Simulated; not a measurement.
Calculated with an electronic-structure code (gas phase, PBE0-D4/def2-TZVP geometries, no zero-point term in ΔE). CBS: MP2 limit from def2 TZ/QZ plus the TZ coupled-cluster correction, frozen cores. This one scheme is used for every species. DFT in def2-TZVPP. One conformer a species, not always the lowest.

Consider the silylene formation by 1,1-elimination: `C[SiH](O)[AlH][OH]` → `[CH3][AlH][OH]` + `O[SiH]`.

`C[SiH](O)[AlH][OH]`:

Z-matrix (Å, degrees):
```
C
Si 1 1.874
H 1 1.094 2 109.9
H 1 1.093 2 112.0 3 119.8
H 1 1.093 2 110.5 3 -119.5
O 2 1.665 1 111.5 3 175.2
Al 2 2.469 1 111.9 3 -58.9
H 2 1.491 1 107.7 3 61.9
H 6 0.957 2 117.5 1 81.7
O 7 1.702 2 115.5 1 58.1
H 7 1.597 2 126.4 1 -121.1
H 10 0.956 7 123.4 2 179.4
```

`[CH3][AlH][OH]`:

```xyz
8

C     1.082   -0.653   -0.092
Al   -0.686    0.082    0.223
O    -1.026    1.619   -0.422
H     1.620   -0.800    0.851
H     1.687   -0.002   -0.727
H     1.023   -1.636   -0.571
H    -1.827   -0.658    1.045
H    -1.873    2.047   -0.307
```

`O[SiH]`:

Cartesian coordinates in Å:
```
O -0.058 -0.450 0.631
Si -0.279 0.546 -0.675
H -0.865 -0.653 1.112
H 1.202 0.557 -1.067
```

(1) Is it downhill or uphill in electronic energy at CCSD(T)/CBS, and by how much? (An estimate is asked.)

(2) What do these levels give: LDA (SPW92), r2SCAN-D4, B97M-V, ωB97X-V, MP2/def2-SVP, MP2/def2-TZVPP? (An estimate is asked.)

Largest T1 diagnostic among the species: 0.016.

Results:

(1) The program gave: Uphill: ΔE = +169.8 kJ/mol.

(2) The program gave: LDA (SPW92) 196.0, r2SCAN-D4 185.5, B97M-V 165.0, ωB97X-V 179.4, MP2/def2-SVP 159.4, MP2/def2-TZVPP 173.2 kJ/mol.

At CCSD(T), def2-SVP lies −22.0 kJ/mol from the extrapolated value and def2-TZVPP −6.0 kJ/mol. In def2-TZVPP, CCSD(T) changes the Hartree–Fock value by +6.7 kJ/mol (the triples alone add +1.9 kJ/mol) and MP2 changes it by +16.1 kJ/mol.

Wall-clock times of runs on species here (4 to 12 atoms): CCSD(T)/def2-SVP single point (3 runs), 0.2 to 7 s each; PBE0-D4/def2-TZVPP single point (3 runs), 0.3 to 4.1 s each; B97M-V/def2-TZVPP single point (3 runs), 1.1 to 12 s each; wB97X-V/def2-TZVPP single point (3 runs), 0.95 to 11 s each; CCSD(T)/def2-TZVPP single point (3 runs), 1 s to 4.2 min each; PBE0-D4/def2-TZVP vibrational analysis (3 runs), 6 s to 3.3 min each. They ran on 2 to 4 threads of Arm Neoverse V1 or Arm Neoverse V2 (where recorded). Some hosts were shared, and the program was a development build.
